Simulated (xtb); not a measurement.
Input for xtb:
```
$ xtb mol.xyz --gfn 2 --uhf 1 --etemp 1000 --json

# file mol.xyz
23

C      2.18264245     0.75916371    -1.20784471
N      1.56809513     0.03929249    -0.19221781
C      2.32302147    -1.03959731     0.38967337
C      0.70731898     0.75219462     0.72192760
C     -0.61675438     0.02963956     1.01966905
N     -1.61472241     0.27158210    -0.00749814
C     -1.33961984    -0.46747268    -1.22251291
C     -2.95296635    -0.00508795     0.47090707
H      1.62383551     1.58043999    -1.61546351
H      2.80842540     0.19372847    -1.87337691
H      2.83466652    -1.58890398    -0.39825032
H      1.65175296    -1.72185048     0.91165474
H      3.07422847    -0.67971840     1.10768568
H      0.46420581     1.72382207     0.29041242
H      1.23051433     0.91808490     1.67612876
H     -1.00707368     0.43375463     1.95706706
H     -0.43717525    -1.04961933     1.16809170
H     -0.34601268    -0.21629737    -1.58110231
H     -2.06896908    -0.18539756    -1.98071322
H     -1.39479190    -1.55816045    -1.07165148
H     -3.66556652     0.23971518    -0.31536933
H     -3.09790525    -1.06004867     0.75558249
H     -3.16559739     0.62128917     1.33639888
```

Task: Give the total energy (a free energy at this electronic temperature) at the level xtb 6.7.1 with GFN2-xTB.

Result: -26.2607 Eh

Task: Estimate the partial charges in atom order that GFN2-xTB returns for this input.

Result: C1 -0.13, N2 -0.07, C3 -0.04, C4 -0.01, C5 0.01, N6 -0.17, C7 -0.04, C8 -0.03, H9 0.01, H10 0.01, H11 0.05, H12 0.04, H13 0.03, H14 0.06, H15 0.03, H16 0.04, H17 0.01, H18 0.06, H19 0.04, H20 0.01, H21 0.04, H22 0.01, H23 0.04

Task: What dipole moment does GFN2-xTB give?

Result: 2.06 D
